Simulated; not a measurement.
All-electron atom: Rf3+ in [Rn] 5f14 7s1.

Method: non-relativistic Kohn-Sham, LDA (Slater exchange, Perdew-Wang correlation), spin-polarised, spherical densities, point nucleus; open shells are filled with parallel spins first (spin-orbit coupling, left out, can overturn this in heavy ions); relativity is left out, which matters for an element this heavy; computed with a radial shooting solver on a logarithmic mesh with Libxc functionals.

Energy parts (eV):
part                       energy
total                  -934122.66
kinetic                 933897.72
electron-nucleus      -2214235.52
Hartree                 360381.94
exchange-correlation    -14166.81

Orbitals (lengths in bohr, moments of r in powers of bohr; r(max) is where P^2 peaks; r(90%) holds 90 % of the orbital's charge):
| orbital | occ. | eigenvalue (eV) | r(max) | <1/r> | r(90%) | <r^4> |
|---|---|---|---|---|---|---|
| 1s up | 1 | -129545.3 | 0.009655 | 103.4 | 0.0258 | 2.001e-07 |
| 1s down | 1 | -129545.3 | 0.009655 | 103.4 | 0.0258 | 2.001e-07 |
| 2s up | 1 | -23056.01 | 0.05206 | 24.65 | 0.0926 | 0.00003068 |
| 2s down | 1 | -23056.01 | 0.05206 | 24.65 | 0.0926 | 0.00003068 |
| 2p up | 3 | -22405.09 | 0.04021 | 24.71 | 0.0821 | 0.00001887 |
| 2p down | 3 | -22405.08 | 0.04021 | 24.71 | 0.0821 | 0.00001887 |
| 3s up | 1 | -6064.771 | 0.1396 | 9.813 | 0.217 | 0.0009495 |
| 3s down | 1 | -6064.765 | 0.1396 | 9.813 | 0.217 | 0.0009495 |
| 3p up | 3 | -5736.309 | 0.1305 | 9.788 | 0.209 | 0.0008127 |
| 3p down | 3 | -5736.303 | 0.1305 | 9.788 | 0.209 | 0.0008127 |
| 3d up | 5 | -5120.441 | 0.1011 | 9.756 | 0.187 | 0.0005050 |
| 3d down | 5 | -5120.435 | 0.1011 | 9.756 | 0.187 | 0.0005050 |
| 4s up | 1 | -1646.326 | 0.2998 | 4.553 | 0.443 | 0.01681 |
| 4s down | 1 | -1646.316 | 0.2998 | 4.553 | 0.443 | 0.01681 |
| 4p up | 3 | -1487.905 | 0.2955 | 4.486 | 0.444 | 0.01682 |
| 4p down | 3 | -1487.894 | 0.2955 | 4.486 | 0.444 | 0.01682 |
| 4d up | 5 | -1190.116 | 0.2814 | 4.355 | 0.443 | 0.01637 |
| 4d down | 5 | -1190.106 | 0.2814 | 4.355 | 0.443 | 0.01637 |
| 4f up | 7 | -771.8651 | 0.2329 | 4.161 | 0.428 | 0.01412 |
| 4f down | 7 | -771.8558 | 0.2329 | 4.161 | 0.428 | 0.01412 |
| 5s up | 1 | -387.8870 | 0.5965 | 2.197 | 0.876 | 0.2617 |
| 5s down | 1 | -387.8679 | 0.5965 | 2.197 | 0.876 | 0.2616 |
| 5p up | 3 | -321.6350 | 0.6088 | 2.110 | 0.911 | 0.3036 |
| 5p down | 3 | -321.6145 | 0.6088 | 2.111 | 0.911 | 0.3035 |
| 5d up | 5 | -202.8271 | 0.6372 | 1.917 | 1.00 | 0.4414 |
| 5d down | 5 | -202.8023 | 0.6372 | 1.917 | 1.00 | 0.4413 |
| 5f up | 7 | -58.3893 | 0.7163 | 1.488 | 1.36 | 1.532 |
| 5f down | 7 | -58.3467 | 0.7162 | 1.489 | 1.36 | 1.523 |
| 6s up | 1 | -77.0271 | 1.265 | 0.9302 | 1.97 | 6.561 |
| 6s down | 1 | -76.9269 | 1.265 | 0.9312 | 1.96 | 6.500 |
| 6p up | 3 | -57.8645 | 1.371 | 0.8338 | 2.20 | 10.21 |
| 6p down | 3 | -57.7134 | 1.370 | 0.8362 | 2.19 | 10.01 |
| 7s up | 1 | -24.4324 | 2.926 | 0.3999 | 4.39 | 162.9 |
| 7s down | 0 | -23.4592 | 2.909 | 0.4004 | 4.42 | 166.6 |

The highest occupied level is 7s up at -24.432 eV. The electron density at the nucleus is 8.143e+05 e/bohr^3. The density falls to 0.001 e/bohr^3 at r = 4.13 bohr. Virial ratio -V/T = 2.00024. Spin moment in Bohr magnetons: 1.

The run behind this took 0.35 s (wall time) on one thread (processor not recorded).
